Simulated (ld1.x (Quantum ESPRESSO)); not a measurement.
# Ac: TM pseudisation with LDA (PZ), scalar-relativistic reference atom.

| Item | Value |
| --- | --- |
| Element | actinium (Ac) |
| Generator | ld1.x (Quantum ESPRESSO) 7.5 |
| Type | norm-conserving Troullier–Martins (Kleinman–Bylander form) |
| Functional | LDA (PZ) |
| Relativity | scalar-relativistic |
| Frozen core | [Rn] |
| Valence charge | 3 |
| Reference configuration | 6d1.5 7s1.5 7p0 |
| Partial waves | 7p (bound, empty): rc 3.60 bohr; 6d (bound): rc 3.50 bohr; 5f channel at 0.25 Ry: rc 3.75 bohr; 7s (bound): rc 3.95 bohr |
| Local potential | the s channel |
| Core correction | none |

All-electron outer shells of the reference configuration (LDA (PZ), scalar-relativistic, ld1.x):

```csv
shell,level (eV),outermost node (bohr),outermost maximum (bohr)
6s,-40.40,0.83,1.45
6p,-19.87,0.95,1.75
7s,-3.94,1.90,3.76
6d,-2.16,1.17,2.68
7p,-1.19,2.41,5.33
```

Q: Estimate the cutoffs (Ry, on a coarse ladder) from which the occupation-weighted sum of valence levels, in a spherical-Bessel basis at the reference potential, stays within 10 and 1 mRy of its value at 400 Ry.

A: 8 Ry and 10 Ry.

Q: Does the potential have ghost states?

A: Ghost state, extra bound levels that the all-electron valence spectrum of the same l lacks: p at -117.7 eV. A true bound ghost makes a file unfit for plane-wave use.

Q: Tests: 6d1 7s2 7p0; 6d1 7s1 7p0; 6d1 7s0 7p0; 6d2 7s0 7p0; 6d1 7s0 7p1; 6d0 7s2 7p1; 6d1 7s0 7p2. Which has the largest error in its energy relative to the reference configuration, and how large is it?

A: 6d0 7s2 7p1, with +139 meV (all-electron minus pseudo) on +0.62 eV.

Run time: the run behind this took 2.8 s of wall time on one thread (processor not recorded).
